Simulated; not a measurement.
Consider the substitution at a C–Si bond: `C[SiH](Cl)Br` + H–F → `CF` + `Cl[SiH2]Br`.

Calculated with an electronic-structure code (gas phase, PBE0-D4/def2-TZVP geometries, no zero-point term in ΔE). CCSD(T)/CBS adds triple-zeta CCSD(T) − MP2 to the extrapolated MP2 energy (def2 sets, frozen cores). This one scheme is used for every species. Functionals use def2-TZVPP. B3LYP here is the variant with VWN-RPA as its local correlation; programs differ in this. For Br outer-core shells are correlated without core-valence functions, which leaves a few kJ/mol of doubt a bond. Scalar relativity is left out up to krypton.

| level | ΔE (kJ/mol) |
| --- | --- |
| B3LYP-D4 | 100.1 |
| BHLYP-D4 | 100.3 |
| B3LYP | 90.7 |
| CCSD/def2-SVP | 88.2 |

Q: What does CCSD(T)/CBS give? (Best estimate.)

A: Computed: +114.7 kJ/mol. The listed levels differ from it by -14.6, -14.4, -24.0, -26.5 kJ/mol.

Largest T1 diagnostic among the species: 0.009.

Leaving LDA and LC-ωPBE aside and taking each functional with its dispersion term where it has one, the values, not all of them listed here, spread over 15.7 kJ/mol, from BLYP-D4 to PBE-QIDH. LDA lies +10.9 kJ/mol from PBE without D4. The D4 term adds +9.4 kJ/mol with B3LYP and +5.2 kJ/mol with PBE0; it sums over pairs of atoms, weighted by their polarisabilities, and B3LYP, whose exchange is more repulsive, gets the larger term.

CCSD(T)/CBS has its own doubt, a few kJ/mol and more with outer-core shells, so smaller differences from it don't rank the levels.

Wall times of runs on species here (2 to 8 atoms): CCSD(T)/def2-SVP single point (4 runs), 0.15 to 2.7 s each; PBE0-D4/def2-TZVPP single point (4 runs), 0.15 to 2.4 s each; CCSD(T)/def2-TZVPP single point (4 runs), 0.25 to 57 s each; PBE0-D4/def2-TZVP vibrational analysis (4 runs), 1.2 to 94 s each. They ran on 2 to 4 threads of Intel Xeon Platinum 8488C (where recorded). Some hosts were shared with other jobs. The program was a development build.
